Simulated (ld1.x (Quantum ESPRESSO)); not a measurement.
Transferability test, TM potential for caesium (Cs)

ld1.x (Quantum ESPRESSO) 7.5 input, shortened:

```
&input
   title='Cs', zed=55., rel=2, dft='PW91', iswitch=3,
   config='[Xe] 5d0 6s1 6p0', rel_dist='average'
 /
 &inputp
   pseudotype=2, tm=.true., lloc=0,
   nlcc=.true., rcore=1.05
 /
3
5P  2  1   6.00   0.00  3.20  3.20  0.0
5D  3  2   0.00   0.00  1.10  1.10  0.0
5S  1  0   2.00   0.00  2.90  2.90  0.0
 &test
   configts(1)='5s2 5p6 5d0 6s1 6p0'
 /
```

Open shells are filled in proportion to 2j + 1 (rel_dist='average').

Occupied shells without a wave of their own: 6s. They enter only through the test configuration that unscreens the potential, and ld1.x also counts them in the model core charge.

Energies are relative to the spin-unpolarised reference configuration 5s2 5p6 5d0 6s1 6p0; without spin polarisation the order of configurations can differ from experiment. Not all tests gave a result: 2 of 7 tests not solved or not reliable. Left out of the table: 5s2 5p6 5d1 6s0 6p0 (pseudo-atom not self-consistent, printed error -529 meV); 5s2 5p6 5d0.5 6s0.5 6p0 (pseudo-atom not self-consistent, printed error -225 meV).

ld1.x takes every shell without a wave as core, so the model core holds the 6s electrons as well and exchange and correlation see them twice. This cancels in the reference configuration, but the file is broken for other ones, and its errors say nothing about a proper core correction.

| valence configuration | charge | ΔE all-electron (eV) | error AE − PS (meV) |
| --- | --- | --- | --- |
| 5s2 5p6 5d0 6s0 6p0 | +1 | 3.892 | -145 |
| 5s2 5p6 5d0 6s0.5 6p0 | +0.5 | 1.467 | +16 |
| 5s2 5p6 5d0 6s0 6p1 | 0 | 1.360 | -460 |
| 5s1 5p6 5d0 6s1 6p0 | +1 | 31.726 | +900 |
| 5s2 5p5 5d0 6s1 6p0 | +1 | 17.962 | +1096 |

Levels in the configuration 5s2 5p6 5d0 6s0 6p1:

```
   level  all-electron (eV)  pseudo (eV)
5s j=1/2            -28.035      -27.546
5p j=1/2            -15.939      -15.205
5p j=3/2            -14.290      -13.500
6p j=1/2             -1.349       -1.028
6p j=3/2             -1.278       -0.593
```

A Bessel basis up to 400 Ry misses an occupied level by 0.05 Ry, so cutoffs and ghosts were not judged. The potential misses its own reference levels by up to 1.0 eV, so it is not fit for use.

Time and hardware: the run behind this took 5.2 s (wall time) on one thread (processor not recorded).
